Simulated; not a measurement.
Reaction (redistribution): `C=C[SiH2]CN` + `F[Si](F)(Cl)[GeH3]` → `NC[SiH2][GeH3]` + `C=C[Si](F)(F)Cl`

Gas-phase electronic energies from the program, PBE0-D4/def2-TZVP geometries. CCSD(T)/CBS adds triple-zeta CCSD(T) − MP2 to the extrapolated MP2 energy (def2 sets, frozen cores). DFT in def2-TZVPP. B3LYP here is the variant with VWN-RPA as its local correlation; programs differ in this. For Ge outer-core shells are correlated without core-valence functions, which leaves a few kJ/mol of doubt a bond. Scalar relativity is left out up to krypton. Each species was taken in one conformer, which may not be the lowest.

```csv
level,ΔE (kcal/mol)
B3LYP,-4.8
HF/CBS(def2),-6.3
```

(1) What does CCSD(T)/CBS give? (Estimate.)

Largest T1 diagnostic among the species: 0.012.

## Answers

(1) The calculation gave: -5.9 kcal/mol. The listed levels differ from it by 1.1, -0.4 kcal/mol.

From PBE to PBE0 (25 % exact exchange), in def2-TZVPP and without D4, ΔE moves by −1.2 kcal/mol.

CCSD(T)/CBS has its own doubt, a few kJ/mol and more with outer-core shells, so smaller differences from it don't rank the levels.

Wall times of runs on species here (8 to 14 atoms): PBE0-D4/def2-TZVPP single point (4 runs), 3.3 to 5.5 s each; CCSD(T)/def2-TZVPP single point (4 runs), 3 to 6.9 min each. They ran on 4 threads of Arm Neoverse V1 (where recorded). Some hosts were shared, so the times are rough. The program was a development build.
